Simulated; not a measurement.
C₂H₈InNS (`C[CH2][In]([NH2])[SH]`), relaxed with RKS PBE0-D4/def2-TZVP from a GFN2-xTB geometry. The force threshold is 0.005 eV/Å; the program also tests the step.

Charge 0, multiplicity 1. In: def2 effective core potential.

Start:

```xyz
13

C    -1.545   -1.410   -0.838
C    -0.392   -1.385    0.146
In    0.445    0.718    0.318
N     2.353    1.284    0.907
S    -0.700    2.652   -0.616
H    -1.216   -1.109   -1.833
H    -2.340   -0.731   -0.524
H    -1.966   -2.416   -0.907
H     0.435   -2.017   -0.180
H    -0.707   -1.698    1.143
H     2.826    0.602    1.491
H     2.381    2.163    1.416
H     0.426    3.345   -0.523
```

How much energy does the relaxation release, and in how many steps? (Estimate.)

The program gave: 13.31 kJ/mol, in 17 steps, 1 of them rejected.

Which bonds change most? (An estimate is asked.)

The program gave: C2–In3 from 2.270 to 2.151 Å; In3–N4 from 2.075 to 2.019 Å; In3–S5 from 2.434 to 2.404 Å; S5–H13 from 1.325 to 1.343 Å.

Give the relaxed structure. (Best estimate.)

Computed: 
```xyz
13

C    -1.577   -1.367   -0.781
C    -0.308   -1.318    0.057
In    0.527    0.657    0.227
N     2.281    1.190    1.072
S    -0.607    2.478   -0.856
H    -1.405   -1.018   -1.803
H    -2.368   -0.740   -0.360
H    -1.971   -2.386   -0.847
H     0.472   -1.957   -0.366
H    -0.489   -1.682    1.072
H     2.691    0.599    1.781
H     2.437    2.158    1.307
H     0.317    3.386   -0.503
```

Wall-clock time of a run on this molecule (13 atoms): PBE0-D4/def2-TZVP relaxation, 70 s. It ran on one NVIDIA H100 GPU, with 2 threads of AMD EPYC 7R13. The host and GPU were shared, so the time is rough. The program was a development build.
